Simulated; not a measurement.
The input (input.yaml):

```yaml
crystal:
  periodic: [false, false, false]
  atoms:
    - { symbol: Ge, position_ang: [0.0, 0.0, 0.0] }
    - { symbol: F, position_ang: [0.0, 0.0, 2.03] }
    - { symbol: F, position_ang: [1.5842, 0.0, -0.5594] }
    - { symbol: F, position_ang: [-0.7913, 1.3709, -0.5594] }
    - { symbol: Cl, position_ang: [-1.0456, -1.8115, -0.7393] }
    - { symbol: S, position_ang: [0.9489, -2.2261, 0.8041] }
    - { symbol: H, position_ang: [0.0689, -3.26, 0.4622] }
    - { symbol: H, position_ang: [0.4694, -1.1013, 1.926] }
basis:
  gaussian: { orbitals: def2-SVP }
hamiltonian:
  xc: hf
relax:
  f_tol: 0.15
  max_steps: 25
  restrain:
    - { distance: [0, 5], at: 3.45, k: 30.0 }
    - { distance: [7, 1], at: 2.12, k: 30.0 }
    - { distance: [0, 1], at: 1.68, k: 30.0 }
    - { distance: [7, 5], at: 1.4, k: 30.0 }
```

Launched with:

```bash
$ dft run input.yaml --threads 2 --pin off --max-ram 3072MiB --backend cpu --events-out ev --progress --plain --runs-dir out
```

Hardware: 2 threads of Arm Neoverse V2, with other jobs on the host.

Q: Roughly how long does this run take, and how much memory?

A: 22 s, with a peak of 0.31 GiB, for 9 ionic steps.
